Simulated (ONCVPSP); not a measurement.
# Pseudopotential generation for Al (Z = 13): ONCV, PBE, scalar-relativistic.

* Element: Al (Z = 13)
* Generator: ONCVPSP 4.0.1
* Type: optimised norm-conserving Vanderbilt (ONCV)
* Functional: PBE
* Relativity: scalar-relativistic
* Frozen core: [Ne]
* Valence charge: 3
* Reference configuration: 3s1.5 3p1.5
* Partial waves: 3s: rc 1.75 bohr, ncon 4, nbas 9, qcut 4.4 1/bohr, 2 projectors, debl 2.9 Ha; 3p: rc 2.95 bohr, ncon 4, nbas 7, qcut 3.2 1/bohr, 2 projectors, debl 3.2 Ha; d scattering state at 0.02 Ha: rc 3.00 bohr, ncon 3, nbas 7, qcut 3.1 1/bohr, 2 projectors, debl 1 Ha
* Local potential: polynomial inside 1.10 bohr (lpopt 4, dvloc0 0 Ha)
* Core correction: none

Question: Does the generator finish with these settings?

Answer: Yes, a potential is produced and its reference levels are reproduced.

Question: Estimate the cutoffs (Ha) at which the residual kinetic energy of the hardest occupied pseudo-wave falls to 1 and 0.1 mHa per electron.

Answer: 6.0 Ha and 7.7 Ha. The cutoffs count occupied waves only; projector 2 of the s channel, the hardest unoccupied one, needs 27 Ha at the loose tolerance.

Question: Does the potential have ghost states?

Answer: No bound ghost flagged; GHOST(+) flagged for d at 40.2 eV, s at 120.2 eV.

Question: Which valence shell sets the plane-wave cutoff?

Answer: 3s: 6 Ha for 1 mHa per electron, against 2 Ha for 3p.

Question: Tests: 3s2 3p1; 3s2 3p0; 3s1 3p0; 3s0 3p3. Which has the largest error in its energy relative to the reference configuration, and how large is it?

Answer: 3s0 3p3, with +23 meV (all-electron minus pseudo) on +7.90 eV.

Run time: the ONCVPSP run behind this took 3.8 s on one thread (processor not recorded).
